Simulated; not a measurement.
```yaml
crystal:
  periodic: [false, false, false]
  atoms:
    - {symbol: C, position_ang: [0.267083, -1.512934, 1.249401]}
    - {symbol: N, position_ang: [0.920237, -0.668901, 0.240454]}
    - {symbol: In, position_ang: [-0.412150, 0.945499, -0.698622]}
    - {symbol: O, position_ang: [-1.891768, 0.940623, 0.651467]}
    - {symbol: O, position_ang: [0.968553, 2.393510, -0.573961]}
    - {symbol: O, position_ang: [-0.689658, 0.018324, -2.451486]}
    - {symbol: H, position_ang: [0.966370, -2.201490, 1.729790]}
    - {symbol: H, position_ang: [-0.525271, -2.087297, 0.770400]}
    - {symbol: H, position_ang: [-0.200047, -0.875506, 1.998552]}
    - {symbol: H, position_ang: [1.273276, -1.230627, -0.527514]}
    - {symbol: H, position_ang: [1.711583, -0.167900, 0.632133]}
    - {symbol: H, position_ang: [-1.984095, 1.792704, 1.082670]}
    - {symbol: H, position_ang: [1.200131, 2.757241, -1.430832]}
    - {symbol: H, position_ang: [-1.617343, -0.132445, -2.643554]}
basis:
  gaussian: {orbitals: def2-TZVPP, fitting: {mean_field: cc-pVTZ-jkfit}}
hamiltonian: {xc: {name: wB97}, pseudopotentials: {relativity: none}}
output: {forces: true}
```

```sh
$ dft run in.yaml --threads 4 --pin off --events-out ev --progress --plain --max-ram 11315MiB
```

Task: How does the program answer? (An estimate is asked.)

Result: Computed: The program refused the input.
```
Functional definition: wB97
Error: <dir> the basis set cc-pVTZ-JKFIT has no functions for In
```
